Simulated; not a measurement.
Reactions of `O[Si]1(Br)CC1`.

Computed with an electronic-structure code on PBE0-D4/def2-TZVP structures; ΔE is electronic, products minus reactants. CBS: MP2 limit from def2 TZ/QZ plus the TZ coupled-cluster correction, frozen cores. This one scheme is used for every species, atoms too. No spin–orbit coupling; open shells (•) take unrestricted orbitals. Spin–orbit coupling would lower the free atoms: a little for C, O, Si; clearly for Br. def2 core potentials past Kr. For Br, In outer-core shells are correlated without core-valence functions, so the limit isn't a true one: a few kJ/mol of doubt a bond, and 10 to 20 or more in all where bonds break to atoms. Scalar relativity is left out up to krypton. One conformer a species, not always the lowest.

| reaction | MP2/CBS(def2) (kJ/mol) | CCSD(T)/CBS(def2) (kJ/mol) |
| --- | --- | --- |
| `O[Si]1(Br)CC1` → `[SiH3]O/C=C\Br` | 202 | 185 |
| `O[Si]1(Br)CC1` + H₂ → `Br[SiH]1CC1` + H₂O | 74 | 68 |
| `O[Si]1(Br)CC1` + `[OH][In]([Cl])[Br]` → `Cl[Si]1(Br)CC1` + `[OH][In]([OH])[Br]` | 80 | 84 |
| `O[Si]1(Br)CC1` + `CC(=O)F` → `F[Si]1(Br)CC1` + `CC(=O)O` | -59 | -58 |
| `O[Si]1(Br)CC1` → Br• + 2 C• + 5 H• + O• + Si• | 3892 | 3802 |
| `O[Si]1(Br)CC1` + NH₃ → `N[Si]1(O)CC1` + HBr | 47 | 42 |
| `O[Si]1(Br)CC1` → `BrC1CO[SiH2]1` | 171 | 160 |
| `O[Si]1(Br)CC1` + SiH₄ → `O[Si]1([SiH3])CC1` + HBr | 104 | 95 |
| `O[Si]1(Br)CC1` + `NB(N)O[SiH3]` → `N[Si]1(O)CC1` + `NB(Br)O[SiH3]` | 34 | 35 |
| `O[Si]1(Br)CC1` + HCl → `Cl[Si]1(Br)CC1` + H₂O | -8 | -3 |

Largest T1 diagnostic: 0.015, for `CC(=O)O`.

Wall-clock times of runs on species here (2 to 13 atoms): PBE0-D4/def2-TZVP vibrational analysis (12 runs), 0.15 s to 3.4 min each on 2 to 4 threads; PBE0-D4/def2-TZVP relaxation (20 runs), 0.15 to 60 s each on 2 to 4 threads, plus one NVIDIA H100 GPU for one of the runs. They ran on various AMD EPYC, Arm Neoverse and Intel Xeon processors (where recorded). Some hosts and some GPUs were shared, so the times are rough. The program was a development build.
